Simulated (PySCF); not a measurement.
# Electronic absorption of cyclo-(Me2SnNMe)2

Species: cyclo-(Me2SnNMe)2, C6H18N2Sn2.
Bonds: Sn1–C2, Sn1–C3, Sn1–N4, Sn1–N9, N4–C5, N4–Sn6, Sn6–C7, Sn6–C8, Sn6–N9, N9–C10. Hydrogens: H11, H12, H13 on C2; H14, H15, H16 on C3; H17, H18, H19 on C5; H20, H21, H22 on C7; H23, H24, H25 on C8; H26, H27, H28 on C10.

Method: PySCF 2.14.0, density-fitted response routines, TDDFT B3LYP/def2-SVPD, vertical, gas phase, core orbitals frozen in the response, def2 core potentials past Kr. Isolated species at its PBE0-D3(BJ)/def2-SVP geometry (one conformer only). Spin–orbit coupling is left out.

**Question.** What does the calculation give for the low-lying excited states?

**Answer.** 

| state | E (eV) | ν̃ (cm⁻¹) | f | main configurations (H = HOMO, L = LUMO) |
| --- | --- | --- | --- | --- |
| S1 | 3.99 | 32170 | 0.0010 | H→L (81%), H→L+1 (8%), H-1→L+1 (8%) |
| S2 | 4.01 | 32320 | 0.0053 | H→L+1 (86%) |
| S3 | 4.40 | 35470 | 0.0002 | H-1→L+1 (89%), H→L (10%) |
| S4 | 4.49 | 36200 | 0.064 | H-1→L (94%) |
| S5 | 4.62 | 37220 | 0.0000 | H→L+2 (96%) |
| S6 | 4.97 | 40070 | 0.0012 | H-1→L+2 (92%) |
| S7 | 5.21 | 42060 | 0.0026 | H→L+3 (74%), H→L+4 (24%) |
| S8 | 5.37 | 43300 | 0.019 | H→L+4 (73%), H→L+3 (24%) |
| S9 | 5.48 | 44160 | 0.0016 | H→L+5 (86%) |
| S10 | 5.56 | 44870 | 0.045 | H-1→L+3 (76%), H→L+7 (10%), H-1→L+4 (10%) |

Triplets (Tamm–Dancoff): T1 3.74 eV, H→L+1 (76%), H-1→L (17%); T2 3.79 eV, H→L (70%), H-1→L+1 (21%); T3 4.30 eV, H-1→L (77%), H→L+1 (19%); T4 4.35 eV, H-1→L+1 (76%), H→L (23%).

The lowest singlet comes at 311 nm (385 kJ/mol) in the ultraviolet; it is very weak; its leading configuration is HOMO→LUMO (81%). The strongest level in the table is S4 at 4.49 eV (276 nm, f = 0.064). Löwdin shares by element: HOMO nitrogen 70%, carbon 15% or more (atoms not listed hold the other 15%); LUMO tin 30%, carbon 14% or more (atoms not listed hold the other 56%). Of the 10 states listed, 3 reach f = 0.01 and 2 stay under 0.0005. Weighted by f, the mean energy of these states is 4.96 eV. Only the lowest 10 singlets were computed, as vertical energies without vibronic structure.

The TDDFT B3LYP/def2-SVPD run behind this (28 atoms in its input) needed 2.1 min (wall time) on 2 threads of Intel Xeon 6975P-C, with a peak memory of 2.7 GiB. The host was shared with other jobs, which can slow a run.
